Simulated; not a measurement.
Values are calculated unless marked as measured or tabulated.
All-electron atom: the thorium ion Th41+ in [Kr] 4d10 4f3. Level of theory: Dirac Kohn-Sham, BLYP, spin-unpolarised, spherical densities, finite nucleus; open shells fill j = l - 1/2 first; Fermi nuclear charge, rms radius 5.7848 fm (a radial shooting solver on a logarithmic mesh with Libxc functionals).

Unscreened Slater integrals over Kohn-Sham orbitals (eV). Large and small components are both included. Empty in this configuration: 4f7/2.

integral,value
"F0(4f5/2,4f5/2)",78.817
"F2(4f5/2,4f5/2)",42.064
"F4(4f5/2,4f5/2)",27.538
"F0(4f5/2,4d5/2)",74.432
"F2(4f5/2,4d5/2)",36.864
"F4(4f5/2,4d5/2)",23.860
"G1(4f5/2,4d5/2)",36.971
"G3(4f5/2,4d5/2)",25.659
"G5(4f5/2,4d5/2)",18.899
"F0(4f5/2,4d3/2)",75.440
"F2(4f5/2,4d3/2)",37.577
"G1(4f5/2,4d3/2)",38.784
"G3(4f5/2,4d3/2)",26.714
"F0(4f5/2,4p3/2)",74.091
"F2(4f5/2,4p3/2)",36.953
"G2(4f5/2,4p3/2)",28.377
"G4(4f5/2,4p3/2)",20.990
"F0(4f5/2,4f7/2)",78.375
"F2(4f5/2,4f7/2)",41.896
"F4(4f5/2,4f7/2)",27.444
"G2(4f5/2,4f7/2)",41.461
"G4(4f5/2,4f7/2)",27.171
"G6(4f5/2,4f7/2)",19.918
"F0(4d5/2,4d5/2)",71.982
"F2(4d5/2,4d5/2)",36.637
"F4(4d5/2,4d5/2)",24.911
"F0(4d5/2,4d3/2)",72.843
"F2(4d5/2,4d3/2)",36.972
"G2(4d5/2,4d3/2)",36.691
"G4(4d5/2,4d3/2)",24.958
"F0(4d5/2,4p3/2)",71.637
"F2(4d5/2,4p3/2)",36.594
"G1(4d5/2,4p3/2)",45.213
"G3(4d5/2,4p3/2)",29.007
"F0(4d5/2,4f7/2)",74.071
"F2(4d5/2,4f7/2)",36.884
"F4(4d5/2,4f7/2)",23.939
"G1(4d5/2,4f7/2)",37.382
"G3(4d5/2,4f7/2)",25.935
"G5(4d5/2,4f7/2)",19.100
"F0(4d3/2,4d3/2)",73.751
"F2(4d3/2,4d3/2)",37.388
"F0(4d3/2,4p3/2)",72.471
"F2(4d3/2,4p3/2)",36.850
"G1(4d3/2,4p3/2)",44.838
"G3(4d3/2,4p3/2)",28.871
"F0(4d3/2,4f7/2)",75.061
"F2(4d3/2,4f7/2)",37.578
"G3(4d3/2,4f7/2)",26.692
"G5(4d3/2,4f7/2)",19.592
"F0(4p3/2,4p3/2)",71.506
"F2(4p3/2,4p3/2)",37.107
"F0(4p3/2,4f7/2)",73.743
"F2(4p3/2,4f7/2)",36.990
"G2(4p3/2,4f7/2)",28.673
"G4(4p3/2,4f7/2)",21.192
"F0(4f7/2,4f7/2)",77.944
"F2(4f7/2,4f7/2)",41.741
"F4(4f7/2,4f7/2)",27.361
"F6(4f7/2,4f7/2)",20.059

Run time: the run behind this took 0.12 s on one thread (processor not recorded).
